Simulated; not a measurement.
Reactions of `CO[CH2][SbH2]`.

Program: an electronic-structure code. Geometries: PBE0-D4/def2-TZVP. ΔE: electronic, gas phase. CCSD(T)/CBS adds triple-zeta CCSD(T) − MP2 to the extrapolated MP2 energy (def2 sets, frozen cores). This one scheme is used for every species. Functionals use def2-TZVPP. B3LYP here is the variant with VWN-RPA as its local correlation; programs differ in this. Elements past krypton have def2 core potentials. For Sb outer-core shells are correlated without core-valence functions, which leaves a few kJ/mol of doubt a bond. One conformer a species, not always the lowest.

| reaction | PBE-D4 (kJ/mol) | ωB97M-V (kJ/mol) | B3LYP-D4 (kJ/mol) | CCSD(T)/CBS(def2) (kJ/mol) |
| --- | --- | --- | --- | --- |
| `CO[CH2][SbH2]` + `BB` → `BBCOC` + `[SbH3]` | -38 | -37 | -33 | -27 |
| `CO[CH2][SbH2]` + `CC` → `C[CH2][SbH2]` + `COC` | -3 | -4 | -2 | -5 |
| `CO[CH2][SbH2]` + `N=C=N` → `COCN=C=N` + `[SbH3]` | 9 | 8 | 8 | 15 |
| `CO[CH2][SbH2]` + CH₄ → `[CH3][SbH2]` + `COC` | 1 | -2 | 1 | -1 |
| `CO[CH2][SbH2]` + `CCN` → `CC[NH][SbH2]` + `COC` | -14 | -15 | -17 | -16 |
| `CO[CH2][SbH2]` + `C=NCO` → `C=NC[O][SbH2]` + `COC` | -34 | -34 | -40 | -33 |

Largest T1 diagnostic: 0.017, for `N=C=N`.

Wall times of runs on species here (4 to 13 atoms): PBE-D4/def2-TZVPP single point (15 runs), 0.3 to 3.6 s each; PBE0-D4/def2-TZVP vibrational analysis (10 runs), 1.7 s to 3 min each. They ran on 2 to 4 threads of various Arm Neoverse processors (where recorded). Some hosts were shared, and the program was a development build.
